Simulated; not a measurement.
Start from `BC(F)CC` and change one atom or group to get `BC(F)C[SiH3]`.

PBE0-D4/def2-TZVP geometries, multiplicity 1. Each molecule was computed in one conformer, which needn't be the lowest.

```csv
property,`BC(F)CC`
LUMO energy (ωB97M-V/def2-TZVPP) / eV,0.20
size of the dipole moment (PBE/def2-TZVPP) / D,1.82
HOMO energy (ωB97M-V/def2-TZVPP) / eV,-10.93
LUMO energy (B3LYP/def2-TZVPP) / eV,-1.96
HOMO energy (B3LYP/def2-TZVPP) / eV,-8.37
HOMO energy (PBE0/def2-TZVPP) / eV,-8.56
```

(1) Give the same properties after the change, and the shifts. (Best estimate.)

Results:

(1) The program gave:
| property | `BC(F)C[SiH3]` | shift |
| --- | --- | --- |
| LUMO energy (ωB97M-V/def2-TZVPP) / eV | 0.50 | 0.30 |
| size of the dipole moment (PBE/def2-TZVPP) / D | 1.69 | -0.13 |
| HOMO energy (ωB97M-V/def2-TZVPP) / eV | -10.67 | 0.26 |
| LUMO energy (B3LYP/def2-TZVPP) / eV | -1.59 | 0.37 |
| HOMO energy (B3LYP/def2-TZVPP) / eV | -8.19 | 0.18 |
| HOMO energy (PBE0/def2-TZVPP) / eV | -8.39 | 0.17 |

With PBE0 the HOMO rises by 0.17 eV and the LUMO rises by 0.34 eV, so the gap widens by about 0.17 eV. PBE moves the HOMO by 0.03 eV and ωB97M-V by 0.26 eV. Dipoles are sizes alone; their direction can turn.

B3LYP here is the variant with VWN-RPA as its local correlation; programs differ in this.

Positive LUMOs are unbound, so they and the gaps depend on the basis.

Wall times of runs on species here (13 atoms): PBE0-D4/def2-TZVPP single point (2 runs), 2.8 to 6.5 s each; wB97M-V/def2-TZVPP single point (2 runs), 11 to 21 s each; B97M-V/def2-TZVPP single point, 19 s; PBE0-D4/def2-TZVP relaxation (2 runs), 44 to 96 s each; PBE0-D4/def2-TZVP vibrational analysis, 5.4 min. They ran on 4 threads of Arm Neoverse V1 (where recorded). Some hosts were shared, so the times are rough. The program was a development build.
